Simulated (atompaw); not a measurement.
# Scattering properties, PAW (atompaw) potential for Mn

```json
{
  "Element": "Mn (Z = 25)",
  "Generator": "atompaw 4.2.0.5",
  "Type": "PAW",
  "Functional": "PBE",
  "Relativity": "scalar-relativistic",
  "Frozen core": "[Ne] 3s2",
  "Valence charge": "13",
  "Reference configuration": "3p6 3d5 4s2 4p0",
  "Partial waves": "4s (bound): rc 2.80 bohr; 4s channel at 1.2 Ry: rc 2.80 bohr; 3p (bound): rc 1.20 bohr; 4p (bound, empty): rc 2.80 bohr; 3d (bound): rc 1.45 bohr; 3d channel at 1.51 Ry: rc 1.45 bohr",
  "Local potential": "troulliermartins scheme with l = 3 at 0 Ry, radius 2.50 bohr",
  "Core correction": "smooth core density matched at 1.95 bohr",
  "Augmentation charge": "besselshape compensation charge, radius 2.20 bohr; PAW radius 2.80 bohr; waves and projectors: custom polynom2 7 10 vanderbiltortho"
}
```

The phase is arctan(r·u′/u) with u = r·R(r), unwrapped; energies in Ry, scanned from -6 to 5 Ry. A pole is an energy at which the radial function vanishes at the test radius. The pseudo phase is shifted by a multiple of π to meet the all-electron one at the reference energy, and phase errors are pseudo minus all-electron; the curves can meet again beyond the range given. Levels narrower than the energy grid can be missing from the lists of poles.

Task: For each channel, where are the poles, and over which energies does the pseudopotential scatter like the atom?

Result:

```tsv
channel	radius (bohr)	reference energy (Ry)	poles, all-electron	poles, pseudo	unbroken range about the reference energy with phases within 0.05 rad	phase error 1 Ry above the reference energy (rad)
s	2.81	-0.38	1.11	1.11, 2.81	below 2.4	-0.000
p	2.81	-0.10	-4.02, 1.99	-4.02, 1.87	below 2.9	-0.009
d	2.81	-0.50	-0.39, 3.52	-0.39, 3.55	the whole range	+0.000
```

Phases in the s channel:

```tsv
E (Ry)	all-electron	pseudo
-6.00	1.417	1.414
-5.76	1.413	1.411
-5.52	1.408	1.406
-5.28	1.404	1.402
-5.04	1.399	1.397
-4.80	1.394	1.392
-4.56	1.388	1.387
-4.32	1.382	1.380
-4.08	1.375	1.373
-3.84	1.367	1.365
-3.60	1.358	1.357
-3.36	1.348	1.347
-3.12	1.337	1.335
-2.88	1.323	1.322
-2.64	1.307	1.306
-2.40	1.288	1.287
-2.16	1.264	1.263
-1.92	1.233	1.232
-1.68	1.191	1.190
-1.44	1.133	1.131
-1.20	1.042	1.041
-0.96	0.889	0.888
-0.72	0.587	0.586
-0.48	-0.021	-0.022
-0.24	-0.727	-0.727
0.00	-1.118	-1.118
0.24	-1.310	-1.311
0.48	-1.420	-1.421
0.72	-1.492	-1.492
0.96	-1.544	-1.544
1.20	-1.585	-1.585
1.44	-1.620	-1.620
1.68	-1.651	-1.652
1.92	-1.682	-1.685
2.16	-1.714	-1.723
2.40	-1.749	-1.781
2.64	-1.789	-2.082
2.88	-1.839	-4.797
3.12	-1.907	-4.901
3.36	-2.004	-4.968
3.60	-2.162	-5.041
3.84	-2.447	-5.140
4.08	-2.973	-5.290
4.32	-3.614	-5.551
4.56	-4.028	-6.019
4.80	-4.246	-6.635
```

Cost: the atompaw run behind this needed 5 s of wall time on one thread (processor not recorded).
